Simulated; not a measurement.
A geometry optimisation was started from the structure below. [SbHF]+, start shape: linear.

```xyz
3

Sb     0.0000     0.0000     0.0856
H      0.0000     0.0000     1.7643
F      0.0000     0.0000    -1.8498
```
Charge +1, spin multiplicity 1.

**Question.** Does this structure survive relaxation with frozen-core CCSD(T)/def2-TZVP with def2 ECPs, restricted, and what comes out?

**Answer.** After 5 energy evaluations the energy has fallen by 3.75 kcal/mol and the intended bonds are there, in a shape that is linear. The end point (C∞v): saddle of order 2, 3844i, 3844i cm⁻¹. The lowest imaginary mode moves mainly H2. The symmetry of the start probably held the run here.
Displaced along the imaginary mode, the structure relaxes by a further 83.2 kcal/mol and now the bonds are those of the previous point, in a shape that is bent, 93° (now against before: F–Sb 1.85 against 1.98 Å; H–Sb 1.71 against 1.82 Å; sorted bond angles differing by up to 87°). The end point (Cs): minimum.

Final geometry:
```xyz
3

Sb     0.0000    -0.7396     0.1033
H      0.0000     0.5347     1.2408
F      0.0000     0.4115    -1.3440
```

Frozen orbitals beyond the core potentials: 5. At the first point: The log notes that the restricted HF determinant, a minimum among restricted ones, is lowered by spin polarisation, as is common in HF with low-lying triplets, stretched bonds or diradicals. At the first point: An imaginary wavenumber of thousands of cm⁻¹ is too large for a motion of nuclei on one smooth surface; it usually comes from a determinant near an instability or a crossing of states. At the first point: The multiplicity was held at 1; other spin states were not compared, and one may lie lower. At the first point: The T1 diagnostic is 0.028, a warning sign for a single-reference method. Bonds are judged by distance (1.2 times the sum of covalent radii, 1.32 for bridging hydrogen, 1.5 where pieces are held stiffly; atoms across a flat four-ring of two O, N, S or halogen bridges, and doubly bridged s-block atoms, are not joined).
